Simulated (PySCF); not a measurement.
Isomers of C7H18OSi, from PBE0-D3(BJ)/def2-SVP geometry optimisation, gas phase (PySCF 2.14.0). One conformer each, no zero-point energy, no frequencies.

Question: Which is lower in electronic energy at this level?
A. `[CH3:1][CH2:2][CH2:3][CH2:4][O:5][Si:6]([CH3:7])([CH3:8])[CH3:9]` with C1–C2–C3–C4 -179°, C2–C3–C4–O5 60°, C3–C4–O5–Si6 -172°: A = 2314, B = 582.5, C = 558.1 MHz, dipole 1.02 D
B. `[CH3:1][CH:2]([CH3:3])[O:4][SiH2:5][C:6]([CH3:7])([CH3:8])[CH3:9]` with C1–C2–O4–Si5 -156°, C2–O4–Si5–C6 166°: A = 2538, B = 679.5, C = 634.3 MHz, dipole 0.49 D

Answer: A. That is `CCCCO[Si](C)(C)C` (butoxytrimethylsilane), 19.5 kcal/mol below the other.

```json
{"SMILES": "CCCCO[Si](C)(C)C", "mapped SMILES": "[CH3:1][CH2:2][CH2:3][CH2:4][O:5][Si:6]([CH3:7])([CH3:8])[CH3:9]", "E (Eh)": "-641.50499", "relative (kcal/mol)": "0.0", "relative (kJ/mol)": "0.0", "dipole (D)": "1.02"}
{"SMILES": "CC(C)O[SiH2]C(C)(C)C", "mapped SMILES": "[CH3:1][CH:2]([CH3:3])[O:4][SiH2:5][C:6]([CH3:7])([CH3:8])[CH3:9]", "E (Eh)": "-641.47396", "relative (kcal/mol)": "19.5", "relative (kJ/mol)": "81.5", "dipole (D)": "0.49"}
```

Timing: of two timed runs behind this (PBE0-D3(BJ)/def2-SVP geometry optimisation; inputs of 27 atoms), the shorter took 5.3 min of wall time and the longer 7.5 min, on one thread of Arm Neoverse N1 or Intel Xeon Platinum 8488C. The hosts were shared, so the times are rough.
